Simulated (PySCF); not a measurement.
Compounds:
1. `[SiH3]O[SiH2]O[SiH2]n1ccnc1`, C₃H₁₀N₂O₂Si₃
2. `Cc1cccc([C@H](C)C#N)c1`, C₁₀H₁₁N
3. `N#Cc1ccn2ccccc12`, C₉H₆N₂
4. `Cc1cc(C(C)C)ccp1`, C₉H₁₃P
5. `[P@]1(=C)(C)C=C[C@@H](C=C)C=C1`, C₉H₁₃P
6. SMILES N#C[C@@H](C(C#C)=C)F, C₆H₄FN

- shieldings: GIAO PBE0/pcSseg-1
- structure optimised with GFN2-xTB
- code: PySCF
- non-relativistic, one conformer, in vacuum, fast rotation and ring inversion assumed for equivalent nuclei

Shifts are taken against calculated references (same method and geometry level): TMS for ¹H (31.72 ppm) and ¹³C (186.93 ppm). Shifts are as computed. Against solution values, carbons near 30 ppm lie about +3 ppm off and those near 130 ppm about +5 ppm. Of 1211 compounds with measured shifts, 218 miss one by over three times the rms of a fit or turn the order of signals round; such compounds aren't used in these exercises.

Q: Which show a ¹³C signal below 10 ppm?

A: 5 (3.7: carbon double-bonded to a heavier main-group atom).

Q: Which show a ¹H signal below 0.7 ppm from a carbon-bound hydrogen?

A: 5 (0.01: hydrogen on a carbon double-bonded to a heavier main-group atom).

Q: Which show a ¹³C signal between 60 and 100 ppm?

A: 3 (89.6: substituted aromatic carbon); 6 (93.4, 82.5, 82.0: terminal alkyne carbon, alkyne carbon, allylic sp3 CH bonded to F).

Q: Which give exactly 6 ¹³C signals?

A: 6 (δ 134.7, 131.2, 119.2, 93.4, 82.5, 82.0).

Run times: 6 timed runs behind this (PBE0/pcSseg-1 NMR shielding; inputs of 12 to 23 atoms) took 43 to 62 s of wall time each (median 48 s), on one thread of Arm Neoverse V2 or Intel Xeon at 2.5 GHz (where recorded). Some hosts were shared with other jobs, which can slow a run.
